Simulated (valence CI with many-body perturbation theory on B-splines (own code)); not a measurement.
**E1 line list for Bk⁶⁴⁺**

Method: relativistic CI+MBPT: five valence electrons over a frozen Dirac-Fock core [Ar] 3d10, a basis of 11 s, 11 p, 10 d, 8 f, 5 g, 2 h functions for each j, with the one-electron correlation potential Σ1, the two-electron term Σ2, the three-electron term Σ3, Breit, model QED; selected CI, second order for the rest, scaled by the run's own slope (own B-spline code, finite nucleus).

No measured spectrum was set against this ion. As an estimate, large intervals hold to a few tenths of a per cent, small ones and those within an open d or f shell to about a per cent. Among the levels kept, up to 2100 cm⁻¹ of a level comes from second order outside the variational space, and about a tenth of that is noise between levels of different J, which matters for small intervals.

Lines 51 to 100 of 501 in falling wavelength, among levels below 1321.6 eV, chosen from the strongest by gf and those to the six lowest levels. Wavelengths and rates use the calculated energies. Electric multipoles are in the length gauge, E1 and E2 with the static RPA response of the core. Weak lines are less certain than strong ones. Lines between different terms over intervals too small for the method are left out, as are lines whose strength nearly cancels. Where a level lies close to another of its J and parity, the split of strength between their lines is uncertain. The highest levels of a list are the least certain.

Levels are named by their leading jj configuration (3d3/2^4 stands for four electrons in 3d with j = 3/2), which in mixed levels can hold well under half, so a name can repeat and another be missing. Letters in brackets count levels of one name in rising energy.

```
λ vac (Å)                               Upper                               Lower   A (s⁻¹)  S (a.u.)
    71.50  (4s 4p1/2^2 4d3/2 4d5/2) J=7/2 [b]      (4s^2 4p1/2 4d3/2 4d5/2) J=9/2  5.91e+10  8.53e-02
    71.30          (4s 4p1/2^2 4d5/2^2) J=7/2          (4s^2 4p1/2 4d5/2^2) J=9/2  7.03e+10  1.01e-01
    71.22  (4s 4p1/2^2 4p3/2 4f7/2) J=5/2 [b]      (4s^2 4p1/2 4p3/2 4f7/2) J=3/2  5.24e+10  5.60e-02
    71.14  (4s 4p1/2^2 4p3/2 4d5/2) J=7/2 [a]      (4s^2 4p1/2 4p3/2 4d5/2) J=9/2  2.39e+10  3.40e-02
    70.81          (4s 4p1/2^2 4d5/2^2) J=7/2          (4s^2 4p1/2 4d5/2^2) J=7/2  2.43e+10  3.40e-02
    70.65  (4s 4p1/2^2 4p3/2 4f7/2) J=5/2 [b]  (4s^2 4p1/2 4p3/2 4f7/2) J=5/2 [b]  4.73e+10  4.94e-02
    70.57  (4s 4p1/2^2 4p3/2 4f7/2) J=7/2 [a]      (4s^2 4p1/2 4p3/2 4f5/2) J=9/2  4.20e+10  5.83e-02
    69.93  (4s 4p1/2^2 4p3/2 4f7/2) J=7/2 [c]  (4s^2 4p1/2 4p3/2 4f7/2) J=9/2 [b]  5.42e+10  7.32e-02
    69.79  (4s 4p1/2 4p3/2^2 4d5/2) J=7/2 [b]          (4s^2 4p3/2^2 4d5/2) J=7/2  3.16e+10  4.24e-02
    69.56  (4s 4p1/2^2 4p3/2 4d5/2) J=5/2 [b]  (4s^2 4p1/2 4p3/2 4d5/2) J=7/2 [b]  7.65e+10  7.63e-02
    69.52  (4s 4p1/2^2 4p3/2 4f7/2) J=7/2 [c]  (4s^2 4p1/2 4p3/2 4f7/2) J=7/2 [c]  3.34e+10  4.43e-02
    69.28  (4s 4p1/2 4p3/2^2 4d5/2) J=5/2 [b]          (4s^2 4p3/2^2 4d5/2) J=7/2  3.12e+10  3.07e-02
    69.08  (4s 4p1/2^2 4p3/2 4f7/2) J=9/2 [b]     (4s^2 4p1/2 4p3/2 4f7/2) J=11/2  7.65e+10  1.25e-01
    68.77  (4s 4p1/2^2 4d3/2 4d5/2) J=5/2 [b]      (4s^2 4p1/2 4d3/2 4d5/2) J=7/2  3.88e+10  3.73e-02
    68.68  (4s 4p1/2^2 4p3/2 4d5/2) J=5/2 [b]  (4s^2 4p1/2 4p3/2 4d5/2) J=5/2 [b]  2.70e+10  2.59e-02
    68.23  (4s 4p1/2^2 4p3/2 4f7/2) J=7/2 [c]  (4s^2 4p1/2 4p3/2 4f7/2) J=5/2 [a]  2.41e+10  3.02e-02
    68.23  (4s 4p1/2^2 4p3/2 4f7/2) J=7/2 [b]      (4s^2 4p1/2 4p3/2 4f5/2) J=9/2  3.25e+10  4.08e-02
    68.15             (4p1/2^2 4p3/2^3) J=3/2            (4s 4p1/2 4p3/2^3) J=5/2  9.23e+10  5.77e-02
    68.14          (4s 4p1/2^2 4p3/2^2) J=3/2          (4s^2 4p1/2 4p3/2^2) J=5/2  8.79e+10  5.49e-02
    68.05        (4s 4p1/2 4p3/2^3) J=3/2 [b]                (4s^2 4p3/2^3) J=3/2  4.24e+10  2.64e-02
    67.80  (4s 4p1/2^2 4p3/2 4f5/2) J=5/2 [b]  (4s^2 4p1/2 4p3/2 4f5/2) J=7/2 [b]  3.24e+10  2.99e-02
    67.33  (4s 4p1/2^2 4p3/2 4d5/2) J=7/2 [b]      (4s^2 4p1/2 4p3/2 4d5/2) J=9/2  5.85e+10  7.05e-02
    67.10  (4s 4p1/2^2 4p3/2 4d3/2) J=5/2 [b]      (4s^2 4p1/2 4p3/2 4d3/2) J=7/2  8.42e+10  7.53e-02
    66.79  (4s 4p1/2^2 4p3/2 4f7/2) J=9/2 [b]  (4s^2 4p1/2 4p3/2 4f7/2) J=9/2 [a]  2.60e+10  3.83e-02
    66.05          (4s 4p1/2^2 4p3/2^2) J=1/2          (4s^2 4p1/2 4p3/2^2) J=3/2  4.47e+08  1.27e-04
    65.54  (4s 4p1/2 4p3/2^2 4d3/2) J=5/2 [e]          (4s^2 4p3/2^2 4d3/2) J=7/2  7.10e+10  5.92e-02
    65.40          (4s 4p1/2^2 4p3/2^2) J=3/2          (4s^2 4p1/2 4p3/2^2) J=3/2  2.91e+10  1.61e-02
    64.23  (4s 4p1/2^2 4p3/2 4d5/2) J=7/2 [b]  (4s^2 4p1/2 4p3/2 4d5/2) J=7/2 [a]  2.71e+10  2.83e-02
    64.18  (4s 4p1/2 4p3/2^2 4d3/2) J=3/2 [f]          (4s^2 4p3/2^2 4d3/2) J=5/2  5.05e+10  2.64e-02
    56.12  (4s^2 4p1/2 4p3/2 4d3/2) J=3/2 [a]          (4s^2 4p1/2 4p3/2^2) J=1/2  1.20e+10  4.20e-03
    56.11  (4s^2 4p1/2 4p3/2 4d3/2) J=1/2 [a]          (4s^2 4p1/2 4p3/2^2) J=1/2  1.14e+10  1.98e-03
    53.95  (4s^2 4p1/2 4p3/2 4d3/2) J=5/2 [a]          (4s^2 4p1/2 4p3/2^2) J=5/2  2.88e+10  1.34e-02
    53.63  (4s^2 4p1/2 4p3/2 4d3/2) J=3/2 [a]          (4s^2 4p1/2 4p3/2^2) J=5/2  3.13e+10  9.52e-03
    52.22     (4s^2 4p1/2 4d3/2 4f7/2) J=11/2     (4s^2 4p1/2 4p3/2 4f7/2) J=11/2  4.08e+10  3.44e-02
    52.09      (4s^2 4p1/2 4p3/2 4d3/2) J=7/2          (4s^2 4p1/2 4p3/2^2) J=5/2  7.62e+09  4.25e-03
    51.92  (4s^2 4p1/2 4p3/2 4d3/2) J=3/2 [a]          (4s^2 4p1/2 4p3/2^2) J=3/2  1.78e+10  4.91e-03
    51.91  (4s^2 4p1/2 4p3/2 4d3/2) J=1/2 [a]          (4s^2 4p1/2 4p3/2^2) J=3/2  2.14e+10  2.95e-03
    51.83          (4s^2 4p1/2^2 4d3/2) J=3/2          (4s^2 4p1/2^2 4p3/2) J=3/2  5.16e+10  1.42e-02
    51.22  (4s 4p1/2^2 4d3/2 4d5/2) J=7/2 [b]  (4s 4p1/2^2 4p3/2 4d5/2) J=7/2 [a]  4.14e+10  2.19e-02
    51.04      (4s^2 4p1/2 4d3/2 4d5/2) J=9/2      (4s^2 4p1/2 4p3/2 4d5/2) J=9/2  5.15e+10  3.38e-02
    49.78      (4s^2 4p1/2 4d3/2 4f5/2) J=9/2      (4s^2 4p1/2 4d3/2 4d5/2) J=9/2  4.40e+10  2.68e-02
    49.00  (4s^2 4p1/2 4p3/2 4d3/2) J=3/2 [b]          (4s^2 4p1/2 4p3/2^2) J=1/2  7.78e+09  1.81e-03
    48.79  (4s^2 4p1/2 4p3/2 4d3/2) J=1/2 [b]          (4s^2 4p1/2 4p3/2^2) J=1/2  2.15e+09  2.47e-04
    48.63      (4s 4p1/2^2 4d3/2 4d5/2) J=9/2      (4s 4p1/2^2 4p3/2 4d5/2) J=9/2  3.72e+10  2.11e-02
    48.33          (4s^2 4p3/2^2 4d5/2) J=9/2      (4s 4p1/2^2 4p3/2 4d5/2) J=9/2  3.37e+10  1.88e-02
    47.71  (4s^2 4p1/2 4p3/2 4d3/2) J=5/2 [b]          (4s^2 4p1/2 4p3/2^2) J=5/2  6.58e+09  2.12e-03
    47.59          (4s^2 4p1/2^2 4f5/2) J=5/2          (4s^2 4p1/2^2 4d5/2) J=5/2  2.06e+10  6.56e-03
    47.09  (4s^2 4p1/2 4p3/2 4d3/2) J=3/2 [b]          (4s^2 4p1/2 4p3/2^2) J=5/2  6.02e+09  1.24e-03
    46.89  (4s^2 4p1/2 4d3/2 4f7/2) J=9/2 [b]  (4s^2 4p1/2 4p3/2 4f7/2) J=7/2 [b]  3.73e+10  1.90e-02
    46.35  (4s^2 4p1/2 4p3/2 4d3/2) J=5/2 [b]          (4s^2 4p1/2 4p3/2^2) J=3/2  3.89e+09  1.15e-03
```

Time and hardware: the run behind this took 4.8 min of wall time on one thread of Arm Neoverse V1. The host was shared with other jobs.
